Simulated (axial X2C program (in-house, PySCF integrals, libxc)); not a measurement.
# Spin–orbit effects down a group: molecules with H, CCSD

Computed with an axial X2C code built on PySCF integrals, spin-free (one-electron X2C) or two-component (2c: spin–orbit coupling with atomic mean-field Coulomb and Gaunt terms, which also bring small scalar terms), in Dyall basis sets with cores contracted in-house; open shells are unrestricted.

Basis sets: Cd dyall-cv3z, Cn dyall-cv3z, H dyall-v3z, Hg dyall-cv3z. Frozen shells (counts by l): CdH Cd 4s3p1d, H none, 13 electrons correlated; HgH Hg 5s4p2d1f, H none, 13 electrons correlated; CnH Cn 6s5p3d2f, H none, 13 electrons correlated. Coupled cluster in natural virtuals with an MP2 remainder. Where the outer core of a metal is frozen, bonds come out longer and ionisation energies lower.

| molecule | spin-free state | Re (Å) | ωe (cm⁻¹) | De (eV) | 2c state | Re 2c (Å) | ωe 2c (cm⁻¹) | De 2c (eV) |
| --- | --- | --- | --- | --- | --- | --- | --- | --- |
| CdH | M_S = 1/2, Λ = 0 | 1.761 | 1470.9 | 0.77 | Ω = 1/2 | 1.761 | 1470.4 | 0.77 |
| HgH | M_S = 1/2, Λ = 0 | 1.753 | 1371.5 | 0.41 | Ω = 1/2 | 1.738 | 1416.5 | 0.45 |
| CnH | M_S = 1/2, Λ = 0 | 1.801 | 1100.6 | 0.09 | Ω = 1/2 | 1.638 | 1836.3 | 0.57 |

(1) Work out the shifts from the spin-free to the two-component result.

Each entry is the lowest single determinant of a limited PBE0 search at one distance. De goes to single-determinant-based atoms at the same level (for ions the charge split of lowest energy) and is withheld (n/a) where an atom does not fit its ground term or J level. Main or longest-lived isotopes.

Answers

(1) 

| molecule | 2c state | ΔRe (Å) | Δωe (cm⁻¹) | ΔDe (eV) |
| --- | --- | --- | --- | --- |
| CdH | Ω = 1/2 | 0.000 | -0.5 | 0.00 |
| HgH | Ω = 1/2 | -0.015 | 45.0 | 0.04 |
| CnH | Ω = 1/2 | -0.163 | 735.7 | 0.48 |

Shifts of one unit in the last digit are rounding.

Run times: 6 timed runs behind this (inputs of 2 atoms) took 26 s to 2.1 min of wall time each (median 42 s), on one thread of various Arm Neoverse and Intel Xeon processors. The hosts were shared with other jobs.
